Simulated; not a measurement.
Calculated with an electronic-structure code (gas phase, PBE0-D4/def2-TZVP geometries, no zero-point term in ΔE). CCSD(T)/CBS is the MP2 limit (def2-TZVPP, def2-QZVPP) plus CCSD(T) − MP2 in def2-TZVPP, frozen cores. Double bonds are as drawn, so ΔE can hold a change between cis and trans. Functionals use def2-TZVPP. For Ga outer-core shells are correlated without core-valence functions, which leaves a few kJ/mol of doubt a bond. Scalar relativity is left out up to krypton. Each species was taken in one conformer, which may not be the lowest.

Reaction (formal exchange of groups at a Ga–H bond): `C1[CH2][GaH][SiH2]1` + `NC/N=C/S` → `[NH2][Ga]1[CH2]C[SiH2]1` + `C/N=C/S`

`C1[CH2][GaH][SiH2]1`:

Cartesian coordinates in Å:
```
C 0.719 -0.482 0.567
C 0.954 0.552 -0.560
Ga -0.866 0.450 -1.413
Si -1.175 -0.407 0.814
H 0.968 -1.488 0.213
H 1.321 -0.305 1.464
H 1.053 1.561 -0.142
H 1.846 0.371 -1.164
H -1.443 0.730 -2.845
H -1.534 0.675 1.781
H -1.843 -1.656 1.285
```

`NC/N=C/S`:

Z-matrix (Å, degrees):
```
C
N 1 1.454
N 1 1.437 2 113.6
H 1 1.101 2 111.3 3 122.9
H 1 1.094 2 107.3 3 -119.6
C 2 1.256 1 117.5 3 -124.9
H 3 1.013 1 110.0 2 -57.8
H 3 1.013 1 110.3 2 59.8
S 6 1.753 2 120.7 1 179.8
H 6 1.099 2 124.0 1 -0.5
H 9 1.342 6 95.7 2 -178.3
```

`[NH2][Ga]1[CH2]C[SiH2]1`:

Cartesian coordinates in Å:
```
N -0.980 2.660 0.334
Ga -0.201 1.041 0.121
C -0.418 -0.759 0.990
C 0.112 -1.598 -0.200
Si 1.227 -0.382 -1.173
H -0.767 3.463 -0.232
H -1.656 2.871 1.049
H -1.396 -1.075 1.356
H 0.276 -0.808 1.836
H 0.602 -2.528 0.104
H -0.716 -1.876 -0.860
H 2.635 -0.422 -0.676
H 1.282 -0.585 -2.651
```

`C/N=C/S`:

Cartesian coordinates in Å:
```
C -0.873 0.365 -1.138
N 0.312 0.609 -0.362
C 0.541 -0.141 0.617
S 1.969 0.100 1.606
H -1.471 -0.484 -0.774
H -1.498 1.263 -1.135
H -0.592 0.177 -2.178
H -0.108 -0.974 0.920
H 1.720 -0.915 2.445
```

```csv
species,ωB97X-V energy (Eh)
`C1[CH2][GaH][SiH2]1`,-2294.52679
`NC/N=C/S`,-587.46173
`[NH2][Ga]1[CH2]C[SiH2]1`,-2349.92676
`C/N=C/S`,-532.10043
```

Q: Work out ΔE.

A: ΔE = (-2349.92676) + (-532.10043) − (-2294.52679) − (-587.46173) = -0.03867 Eh = -101.5 kJ/mol. CCSD(T)/CBS gives -111.5 kJ/mol.

Largest T1 diagnostic among the species: 0.013.

In def2-TZVPP, CCSD(T) changes the Hartree–Fock value by −8.5 kJ/mol (the triples alone add −0.8 kJ/mol) and MP2 changes it by −14.6 kJ/mol.

Wall-clock times of runs on species here (9 to 13 atoms): PBE0-D4/def2-TZVPP single point (4 runs), 1.5 to 4.8 s each on 2 to 4 threads, plus one NVIDIA H100 GPU for one of the runs; MP2/def2-QZVPP single point (4 runs), 4.9 to 30 s each on 2 to 4 threads, plus one NVIDIA H100 GPU for one of the runs; PBE0-D4/def2-TZVP relaxation (4 runs), 20 to 33 s each on 2 to 4 threads, plus one NVIDIA H100 GPU for one of the runs; PBE0-D4/def2-TZVP vibrational analysis (2 runs), 2.1 to 2.2 min each on 2 to 4 threads. They ran on various AMD EPYC, Arm Neoverse and Intel Xeon processors (where recorded). Some hosts and some GPUs were shared with other jobs. The program was a development build.
